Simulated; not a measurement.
Fm+, configuration [Rn] 5f12 7s1. Method: Dirac Kohn-Sham, B86b exchange with PBE correlation, spin-unpolarised, spherical densities, finite nucleus; open shells fill j = l - 1/2 first; Fermi nuclear charge, rms radius 5.89 fm (estimated from 0.836 A^(1/3) + 0.57 fm); computed with a radial shooting solver on a logarithmic mesh with Libxc functionals.

Unscreened Slater integrals over Kohn-Sham orbitals (hartree). Large and small components are both included.

integral,value
"F0(7s1/2,7s1/2)",0.25797
"F0(7s1/2,5f7/2)",0.32669
"G3(7s1/2,5f7/2)",0.018859
"F0(7s1/2,5f5/2)",0.32777
"G3(7s1/2,5f5/2)",0.017168
"F0(7s1/2,6p3/2)",0.31490
"G1(7s1/2,6p3/2)",0.041761
"F0(5f7/2,5f7/2)",0.80414
"F2(5f7/2,5f7/2)",0.39078
"F4(5f7/2,5f7/2)",0.25302
"F6(5f7/2,5f7/2)",0.18511
"F0(5f7/2,5f5/2)",0.81940
"F2(5f7/2,5f5/2)",0.39912
"F4(5f7/2,5f5/2)",0.25875
"G2(5f7/2,5f5/2)",0.39842
"G4(5f7/2,5f5/2)",0.25839
"G6(5f7/2,5f5/2)",0.18918
"F0(5f7/2,6p3/2)",0.61087
"F2(5f7/2,6p3/2)",0.25669
"G2(5f7/2,6p3/2)",0.16350
"G4(5f7/2,6p3/2)",0.11988
"F0(5f5/2,5f5/2)",0.83539
"F2(5f5/2,5f5/2)",0.40831
"F4(5f5/2,5f5/2)",0.26516
"F0(5f5/2,6p3/2)",0.61721
"F2(5f5/2,6p3/2)",0.25411
"G2(5f5/2,6p3/2)",0.15522
"G4(5f5/2,6p3/2)",0.11486
"F0(6p3/2,6p3/2)",0.53352
"F2(6p3/2,6p3/2)",0.28973

Timing: the calculation behind this took 0.28 s on one thread (processor not recorded).
